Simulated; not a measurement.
Values are calculated unless marked as measured or tabulated.
Q: These are the eigenvalues of the occupied orbitals of an atom or ion with whole-number occupations (eV). Level of theory: non-relativistic Kohn-Sham, LDA (Slater exchange, Perdew-Wang correlation), spin-unpolarised, spherical densities, point nucleus (a radial shooting solver on a logarithmic mesh with Libxc functionals).

1s: -96964.58
2s: -17601.27
2p: -17055.96
3s: -5161.076
3p: -4895.955
3d: -4400.280
4s: -1987.885
4p: -1865.896
4d: -1639.604
4f: -1331.252

Which element is it, and in what charge state? The configuration may be excited.

A: Z = 90, thorium, charge +33: Th33+ in [Kr] 4d10 4f11. The list shows which subshells hold electrons but not how many an open one holds; the 1s level, -3563.4 hartree, gives Z - s = 84.4 by -(Z - s)^2/2, which with screening narrows Z to a few neighbours, and the depths of the outer levels then fix element, charge and occupations together.

Run time: the calculation behind this took 0.09 s of wall time on one thread (processor not recorded).
